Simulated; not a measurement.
Start from `CB(F)I` and change one atom or group to get `CB(C)F`.

PBE0-D4/def2-TZVP geometries, multiplicity 1.

Elements past krypton have def2 core potentials.  Spin–orbit coupling is left out; it splits and shifts lone-pair levels of the heavy atoms by tenths of an eV.

| property | `CB(F)I` |
| --- | --- |
| HOMO energy (PBE/def2-TZVPP) / eV | -6.49 |
| size of the dipole moment (B3LYP/def2-TZVPP) / D | 1.66 |
| zero-point energy (PBE0-D4/def2-TZVP) / kJ/mol | 114.2 |
| LUMO energy (ωB97M-V/def2-TZVPP) / eV | 1.13 |
| HOMO energy (PBE0/def2-TZVPP) / eV | -7.65 |
| ideal-gas entropy at 298 K and 1 bar (rigid rotor, harmonic PBE0-D4/def2-TZVP) / J/(mol·K) | 332 |

Problem. Give the same properties after the change, and the shifts. (An estimate is asked.)

Solution. The calculation gave: 
```tsv
property	`CB(C)F`	shift
HOMO energy (PBE/def2-TZVPP) / eV	-7.17	-0.68
size of the dipole moment (B3LYP/def2-TZVPP) / D	1.37	-0.29
zero-point energy (PBE0-D4/def2-TZVP) / kJ/mol	208.5	94.3
LUMO energy (ωB97M-V/def2-TZVPP) / eV	1.97	0.84
HOMO energy (PBE0/def2-TZVPP) / eV	-8.69	-1.04
ideal-gas entropy at 298 K and 1 bar (rigid rotor, harmonic PBE0-D4/def2-TZVP) / J/(mol·K)	312	-20
```

With PBE0 the HOMO falls by 1.04 eV and the LUMO rises by 1.03 eV, so the gap widens by about 2.07 eV. PBE moves the HOMO by -0.68 eV and ωB97M-V by -1.23 eV. The zero-point energy changes by 94.3 kJ/mol with +9 modes. Dipoles are sizes alone; their direction can turn. Modes under 60 cm⁻¹, often nearly free rotors, make the harmonic entropy too high.

B3LYP here is the variant with VWN-RPA as its local correlation; programs differ in this.

Positive LUMOs are unbound, so they and the gaps depend on the basis.

Wall times of runs on species here (7 to 10 atoms): PBE0-D4/def2-TZVPP single point (2 runs), 1.4 to 2.8 s each; B97M-V/def2-TZVPP single point (2 runs), 4.3 to 7 s each; wB97M-V/def2-TZVPP single point (2 runs), 5.5 to 11 s each; PBE0-D4/def2-TZVP relaxation (2 runs), 30 s to 2.2 min each; PBE0-D4/def2-TZVP vibrational analysis (2 runs), 57 s to 2.4 min each. They ran on 2 to 4 threads of Arm Neoverse V2 (where recorded). Some hosts were shared with other jobs. The program was a development build.
